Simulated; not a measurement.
Several starts with the same atoms were relaxed. AlGaBr2. Multiplicity 1 throughout.

Level of theory: B3LYP (VWN5)-D3(BJ)/def2-TZVP, restricted.

```
                                  start  first stationary point                                                                                                                           final structure  point group  ΔE (kcal/mol)
-  ------------------------------------  ----------------------  ----------------------------------------------------------------------------------------------------------------------------------------  -----------  -------------
A                               twisted                 minimum                           planar, 4 bonds (1 Al with 2 neighbours, 2 Br with 2 neighbours, 1 Ga with 2 neighbours) [Al]1<-[Br][Ga]<-[Br]1          C2v            0.0
B                   one intended bridge       very flat minimum                                                                                    complex of AlBr + BrGa (closest contact Ga···Br 3.4 Å)           Cs            8.9
C                                linear              not tested                                     separated AlBr + BrGa (closest contact Al···Ga 4.4 Å); against B: another conformation or arrangement          C∞v           12.8
D     two intended bridges, planar ring                 minimum  network as at the start; planar, 4 bonds (1 Al with 2 neighbours, 2 Br with 2 neighbours, 1 Ga with 2 neighbours) [Al]1<-[Br][Ga]<-[Br]1          C2v            0.0
E  both ligands on one centre, atom Al1       very flat minimum        network as at the start; planar, 3 bonds (1 Al with 3 neighbours, 2 Br with 1 neighbour, 1 Ga with 1 neighbour) [Ga][Al]([Br])[Br]          C2v            7.8
F                            trans-bent       very flat minimum                                              complex of AlBr + BrGa (closest contact Al···Ga 3.2 Å); against B: Al–Br 2.32 against 2.37 Å           Cs            9.3
G          two intended bridges, folded                 minimum  network as at the start; planar, 4 bonds (1 Al with 2 neighbours, 2 Br with 2 neighbours, 1 Ga with 2 neighbours) [Al]1<-[Br][Ga]<-[Br]1          C2v            0.0
```

ΔE is the electronic energy of the final structure above the lowest one found. Bonds are judged by distance (1.2 times the sum of covalent radii, 1.32 for bridging hydrogen, 1.5 where pieces are held stiffly; atoms across a flat four-ring of two O, N, S or halogen bridges, and doubly bridged s-block atoms, are not joined). These are local relaxations, not a global search.
C: Distances between the pieces and their soft modes are only loosely converged.
